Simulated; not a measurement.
The californium ion Cf+, configuration [Rn] 5f10 7s1.

All-electron calculation, Dirac Kohn-Sham, PBEsol, spin-unpolarised, spherical densities, point nucleus; open shells fill j = l - 1/2 first. Program: a radial shooting solver on a logarithmic mesh with Libxc functionals.

Energy parts (eV):
part                       energy
total                  -900729.14
kinetic                1150496.65
electron-nucleus      -2368983.63
Hartree                 332228.88
exchange-correlation    -14471.04

Orbitals (lengths in bohr, moments of r in powers of bohr; r(max) is where P^2 peaks; r(90%) holds 90 % of the orbital's charge):
orbital  occ.  eigenvalue (eV)   <1/r>      <r^2>    r(max)  r(90%)
1s1/2       2        -135417.5   139.0  0.0002171  0.007184  0.0231
2s1/2       2        -25919.74   35.62   0.003166   0.04390  0.0813
2p1/2       2        -25031.88   35.44   0.002151   0.03074  0.0700
2p3/2       4        -19761.23   24.53   0.003310   0.04050  0.0848
3s1/2       2        -6675.569   12.83    0.02056    0.1244   0.198
3p1/2       2        -6274.227   12.71    0.01836    0.1148   0.190
3p3/2       4        -5039.550   9.806    0.02441    0.1340   0.217
3d3/2       4        -4424.714   9.711    0.01816    0.1025   0.193
3d5/2       6        -4184.193   9.170    0.01975    0.1075   0.201
4s1/2       2        -1765.257   5.501    0.09411    0.2761   0.413
4p1/2       2        -1581.620   5.380    0.09318    0.2716   0.415
4p3/2       4        -1249.463   4.385     0.1193    0.3082   0.468
4d3/2       4        -963.7457   4.212     0.1167    0.2949   0.471
4d5/2       6        -904.2336   4.021     0.1247    0.3051   0.486
4f5/2       6        -527.6779   3.778     0.1142    0.2556   0.482
4f7/2       8        -511.3676   3.706     0.1180    0.2600   0.489
5s1/2       2        -406.5496   2.486     0.3886    0.5641   0.831
5p1/2       2        -332.0149   2.370     0.4165    0.5769   0.865
5p3/2       4        -247.4554   1.990     0.5343    0.6505   0.981
5d3/2       4        -139.5526   1.770     0.6536    0.6917    1.10
5d5/2       6        -127.0219   1.694     0.7030    0.7150    1.14
5f5/2       6         -11.2913   1.150      1.734    0.8650    1.91
5f7/2       4          -9.6816   1.110      1.903    0.8836    2.01
6s1/2       2         -62.5764   1.031      1.906     1.189    1.86
6p1/2       2         -40.7807  0.9096      2.404     1.292    2.11
6p3/2       4         -27.8440  0.7424      3.413     1.510    2.53
7s1/2       1          -9.3506  0.3513      14.28     3.102    5.17

The highest occupied level is 7s1/2 at -9.351 eV. The density falls to 0.001 e/bohr^3 at r = 4.42 bohr. Summed over all electrons, <r^2> = 69.24 bohr^2, which gives a Langevin (diamagnetic) susceptibility term of -54.8 x 10^-6 cm^3/mol.

The calculation behind this took 0.26 s of wall time on one thread (processor not recorded).
